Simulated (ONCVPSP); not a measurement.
## protactinium, ONCV: configuration errors across variants

ONCVPSP 4.0.1 input, shortened (lines: element, Z, core and valence counts, functional; n l f; lmax; l rc ep ncon nbas qcut; lloc lpopt rc5 dvloc0; l nproj debl; icmod fcfact rcfact), PBE, scalar-relativistic:

```
  Pa 91.00   13    6        4      upf
    1    0    2.00
    2    0    2.00
    2    1    6.00
    3    0    2.00
    3    1    6.00
    3    2   10.00
    4    0    2.00
    4    1    6.00
    4    2   10.00
    4    3   14.00
    5    0    2.00
    5    1    6.00
    5    2   10.00
    5    3    2.00
    6    0    2.00
    6    1    6.00
    6    2    1.00
    7    0    1.75
    7    1    0.25
    3
    0    2.85    0.00    4    8    5.00
    1    3.35    0.00    5    9    4.60
    2    4.00    0.00    3    7    3.50
    3    1.65    0.00    5   10    8.60
    4    3    1.15    6.00
    0    2    3.90
    1    2    3.20
    2    2    1.40
    3    1    3.30
    3    3.00    1.10
```

All-electron excitation energies from the reference (eV): (1) 5f2 6s2 6p6 6d1 7s2 7p0 -0.754; (2) 5f2 6s2 6p6 6d1 7s1 7p0 5.834; (3) 5f2 6s2 6p6 6d1 7s0 7p0 17.659.

A true bound ghost makes a file unfit for plane-wave use even where its test errors are small: the radial tests pick states by their node count and pass the ghost by.

Errors AE − PS in meV (a dash: test not solved or not reliable):

| change | (1) | (2) | (3) | bound ghosts | GHOST(+) flags above zero |
| --- | --- | --- | --- | --- | --- |
| base | +0.3 | -3.8 | -13 | s, d | p |
| core correction Teter function, fcfact 3.3, rcfact 1.1 | +0.3 | -3.8 | -13 | s, d | p |
| local potential polynomial inside 1.15 bohr (lpopt 3, dvloc0 8 Ha) | +0.3 | -3.8 | -14 | d | s, p |

(1) Give the same row for: core correction Teter function, fcfact 3, rcfact 1.56.

Answers

(1) +0.3, -4.5, -21; bound ghosts: s, d; GHOST(+) flags above zero: p.

Cost: 4 timed runs behind this took 8 to 8.5 s of wall time each, on one thread (processor not recorded).
